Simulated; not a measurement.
Reactions of C₂H₅GeN, SMILES `[GeH3][N]1C=C1`.

Gas-phase electronic energies from the program, PBE0-D4/def2-TZVP geometries. CCSD(T)/CBS adds triple-zeta CCSD(T) − MP2 to the extrapolated MP2 energy (def2 sets, frozen cores). This one scheme is used for every species, atoms too. DFT in def2-TZVPP. Open shells (•) are unrestricted, without spin–orbit coupling. Spin–orbit coupling would lower the free atoms: a little for C; clearly for Ge. Bonds to Br, Ge are less sure, by a few kJ/mol each and by 10 to 20 or more in all where they break to atoms, as the def2 sets lack core-valence functions. Scalar relativity is left out up to krypton. One conformer a species, not always the lowest.

```tsv
reaction	ωB97M-V (eV)	HF/CBS(def2) (eV)	CCSD(T)/CBS(def2) (eV)
`[GeH3][N]1C=C1` → `[CH]1=N[CH2][GeH2]1`	-2.25	-2.29	-2.24
`[GeH3][N]1C=C1` + `N[SiH](F)F` → `F[SiH](F)[NH][GeH3]` + `C1=CN1`	-0.27	-0.36	-0.26
`[GeH3][N]1C=C1` + `O[SiH](F)S` → `O[SiH](F)[S][GeH3]` + `C1=CN1`	-0.71	-0.70	-0.67
`[GeH3][N]1C=C1` → 2 C• + Ge• + 5 H• + N•	30.96	20.42	30.98
`[GeH3][N]1C=C1` → `[CH3][GeH2][C]#N`	-3.91	-4.36	-3.93
`[GeH3][N]1C=C1` → `C1=[N][GeH2][CH2]1`	-2.81	-2.92	-2.79
`[GeH3][N]1C=C1` + `OPO` → `O[P](O)[GeH3]` + `C1=CN1`	-0.22	-0.07	-0.18
`[GeH3][N]1C=C1` + `BNC` → `CN[BH][GeH3]` + `C1=CN1`	-0.10	0.03	-0.12
`[GeH3][N]1C=C1` → `N=[C]1[CH2][GeH2]1`	-1.63	-1.52	-1.62
`[GeH3][N]1C=C1` + HBr → `[GeH3][Br]` + `C1=CN1`	-1.02	-1.19	-0.96
```

Largest T1 diagnostic: 0.014, for `O[P](O)[GeH3]`.

Wall times of runs on species here (2 to 12 atoms): PBE0-D4/def2-TZVPP single point (16 runs), 0.5 to 4.7 s each; wB97M-V/def2-TZVPP single point (16 runs), 1.5 to 18 s each; PBE0-D4/def2-TZVP relaxation (16 runs), 2.5 s to 2.6 min each; PBE0-D4/def2-TZVP vibrational analysis (14 runs), 3.5 s to 4.5 min each. They ran on 2 to 4 threads of various AMD EPYC, Arm Neoverse and Intel Xeon processors (where recorded). Some hosts were shared with other jobs. The program was a development build.
